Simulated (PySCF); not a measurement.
Job file and geometry (Å, from GFN2-xTB) of an NMR shielding run on SMILES CC[Si@H](P)C1(Br)CC1, C₅H₁₂BrPSi, GIAO PBE0/pcSseg-1 NMR shielding, non-relativistic, gas phase in PySCF; density fitting, a coarse starting grid and PySCF grid level 2 are the driver's defaults:

```
$ OMP_NUM_THREADS=1 python probes_run.py task.json out

{"job": {"kind": "nmr", "xc": "PBE0", "basis": "pcSseg-1"}, "charge": 0, "multiplicity": 1}
C     -2.177542    -1.344342     0.110049
C     -1.602187    -0.111771    -0.575734
Si    -0.346836     0.836880     0.500581
P      0.067249     2.793627    -0.521584
C      1.339018    -0.048267     0.539444
Br     2.301399     0.337043     2.196327
C      1.611819    -1.385511    -0.072313
C      2.189085    -0.152377    -0.689788
H     -1.388536    -2.035602     0.396117
H     -2.717648    -1.062669     1.010313
H     -2.866507    -1.868301    -0.550276
H     -2.417497     0.564492    -0.835534
H     -1.137764    -0.402974    -1.519321
H     -0.816839     0.890573     1.894097
H     -1.040679     3.439799    -0.005781
H      0.896540     3.278084     0.473676
H      0.798697    -1.887326    -0.575644
H      2.282592    -2.058487     0.442635
H      1.767166     0.214514    -1.616081
H      3.253322     0.013293    -0.604218
```

Question: Write the output of this run.

Answer: 
```
coarse grid: 75720 points
cycle   1  E = -3401.5720908537  dE = -4.537e-01  |g| = 7.813e-01  |ddm| = 4.101e+00
cycle   2  E = -3401.5668748189  dE =  5.216e-03  |g| = 5.542e-01  |ddm| = 7.612e-01
cycle   3  E = -3401.6163820120  dE = -4.951e-02  |g| = 1.656e-01  |ddm| = 5.735e-01
cycle   4  E = -3401.6233464341  dE = -6.964e-03  |g| = 2.606e-02  |ddm| = 1.980e-01
cycle   5  E = -3401.6234910857  dE = -1.447e-04  |g| = 5.739e-03  |ddm| = 3.417e-02
cycle   6  E = -3401.6234987136  dE = -7.628e-06  |g| = 1.513e-03  |ddm| = 6.420e-03
final grid: 157432 points
cycle   7  E = -3401.6234783991  dE =  2.316e-07  |g| = 1.869e-03  |ddm| = 3.659e-03
cycle   8  E = -3401.6234775908  dE =  8.084e-07  |g| = 2.594e-03  |ddm| = 3.810e-03
cycle   9  E = -3401.6234792570  dE = -1.666e-06  |g| = 3.229e-04  |ddm| = 2.407e-03
cycle  10  E = -3401.6234792823  dE = -2.528e-08  |g| = 2.767e-05  |ddm| = 3.443e-04
cycle  11  E = -3401.6234792825  dE = -1.801e-10  |g| = 4.052e-06  |ddm| = 3.388e-05
converged SCF energy = -3401.6234792825

GIAO shielding tensors (ppm)
atom      isotropic    diamagn.    paramagn.     s11        s22        s33       span
  0 C      175.055     246.195     -71.139    166.557    170.968    187.642     21.085
  1 C      176.665     254.344     -77.679    167.907    173.779    188.308     20.400
  2 Si     343.659     880.624    -536.965    320.175    351.316    359.487     39.312
  3 P      630.286     967.844    -337.558    560.520    622.490    707.847    147.326
  4 C      155.112     250.898     -95.786    115.139    126.860    223.338    108.199
  5 Br    2046.153    3122.733   -1076.580   1348.717   1778.408   3011.333   1662.615
  6 C      168.270     250.802     -82.533    126.095    175.640    203.074     76.979
  7 C      171.220     254.029     -82.809    129.651    175.507    208.502     78.851
  8 H       30.592      30.929      -0.337     24.645     31.981     35.150     10.505
  9 H       30.661      29.299       1.363     26.183     28.575     37.226     11.043
 10 H       30.345      27.947       2.398     24.901     27.215     38.918     14.017
 11 H       31.209      31.514      -0.306     24.874     31.062     37.690     12.815
 12 H       31.383      33.376      -1.992     27.863     30.771     35.515      7.651
 13 H       26.581      30.155      -3.574     23.461     25.789     30.493      7.032
 14 H       30.832      29.923       0.909     25.059     27.185     40.250     15.191
 15 H       30.315      29.957       0.358     23.773     29.326     37.845     14.072
 16 H       30.703      32.426      -1.722     23.610     29.059     39.441     15.831
 17 H       30.430      31.056      -0.627     23.813     28.450     39.026     15.212
 18 H       30.817      32.327      -1.510     24.544     28.809     39.096     14.552
 19 H       30.615      31.777      -1.162     24.438     28.345     39.061     14.624
```

Relativistic effects, spin–orbit coupling among them, are left out; they matter for Br and for the light atoms bonded to it.

Size and cost of the density-fitted run: 234 basis functions, 110 s wall time on 1 thread of an Arm Neoverse N1, shared host; peak memory 1 GiB.
